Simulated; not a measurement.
Start from `CB[Si](F)(F)F` and change one atom or group to get `C[Si](F)(F)F`.

PBE0-D4/def2-TZVP geometries, multiplicity 1. Each molecule was computed in one conformer, which needn't be the lowest.

```
                                                                                  property  `CB[Si](F)(F)F`
                                                         HOMO energy (PBE/def2-TZVPP) / eV            -7.51
                                                       HOMO energy (B3LYP/def2-TZVPP) / eV            -8.72
                                                       HOMO–LUMO gap (PBE/def2-TZVPP) / eV             4.01
ideal-gas entropy at 298 K and 1 bar (rigid rotor, harmonic PBE0-D4/def2-TZVP) / J/(mol·K)              375
                                                        HOMO energy (PBE0/def2-TZVPP) / eV            -8.90
                                            zero-point energy (PBE0-D4/def2-TZVP) / kJ/mol            152.5
```

Give the same properties after the change, and the shifts. (An estimate is asked.)

The calculation gave: 
```tsv
property	`C[Si](F)(F)F`	shift
HOMO energy (PBE/def2-TZVPP) / eV	-8.87	-1.36
HOMO energy (B3LYP/def2-TZVPP) / eV	-10.20	-1.48
HOMO–LUMO gap (PBE/def2-TZVPP) / eV	8.92	4.91
ideal-gas entropy at 298 K and 1 bar (rigid rotor, harmonic PBE0-D4/def2-TZVP) / J/(mol·K)	315	-60
HOMO energy (PBE0/def2-TZVPP) / eV	-10.43	-1.53
zero-point energy (PBE0-D4/def2-TZVP) / kJ/mol	121.6	-30.9
```

With PBE0 the HOMO falls by 1.53 eV and the LUMO rises by 3.42 eV, so the gap widens by about 4.95 eV. PBE moves the HOMO by -1.36 eV and ωB97M-V by -1.64 eV. The zero-point energy changes by -30.9 kJ/mol with -6 modes. Modes under 60 cm⁻¹, often nearly free rotors, make the harmonic entropy too high.

B3LYP here is the variant with VWN-RPA as its local correlation; programs differ in this.

Positive LUMOs are unbound, so they and the gaps depend on the basis.

Wall times of runs on species here (8 to 10 atoms): PBE0-D4/def2-TZVPP single point (2 runs), 1.9 to 2.7 s each; B97M-V/def2-TZVPP single point (2 runs), 4.7 to 9.5 s each; wB97M-V/def2-TZVPP single point (2 runs), 6.5 to 11 s each; PBE0-D4/def2-TZVP relaxation (2 runs), 15 to 56 s each; PBE0-D4/def2-TZVP vibrational analysis (2 runs), 71 s to 2.2 min each. They ran on 2 to 4 threads (processor not recorded). The program was a development build.
